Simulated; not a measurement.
Problem. The mean radii <r> (bohr) of the occupied orbitals of an atom or ion are listed with their occupations. Calculated with a radial shooting solver on a logarithmic mesh with Libxc functionals: Dirac Kohn-Sham, OLYP, spin-unpolarised, spherical densities, point nucleus.

orbital  occ.       <r>
1s1/2       2  0.009005
2s1/2       2   0.03703
2p1/2       2   0.02853
2p3/2       4   0.04282
3s1/2       2   0.09916
3p1/2       2   0.09169
3p3/2       4    0.1172
3d3/2       4   0.09964
3d5/2       6    0.1063
4s1/2       2    0.2132
4p1/2       2    0.2092
4p3/2       4    0.2553
4d3/2       4    0.2462
4d5/2       6    0.2579
4f5/2       6    0.2367
4f7/2       8    0.2422
5s1/2       2    0.4194
5p1/2       2    0.4261
5p3/2       4    0.5146
5d3/2       4    0.5394
5d5/2       6    0.5644
6s1/2       2    0.8377
6p1/2       2    0.8879
5f5/2       6    0.6341
5f7/2       8    0.6489
6p3/2       4     1.108
6d3/2       4     1.361
6d5/2       6     1.456
7s1/2       2     1.952
7p1/2       2     2.342
7p3/2       2     3.507

Name the element and its charge. Open shells, if any, fill j = l - 1/2 first.

Solution. Z = 116, livermorium, charge 0: Lv in [Rn] 5f14 6d10 7s2 7p4. The 1s radius gives Z: for a bare nucleus <r> = (2 gamma + 1)/(2Z) with gamma = sqrt(1 - (Z/c)^2), 0.0089 bohr for Z = 116, and screening makes it slightly larger (0.009005 here). The occupations add up to 116, and the charge is Z minus that.

Cost: the calculation behind this took 0.24 s (wall time) on one thread (processor not recorded).
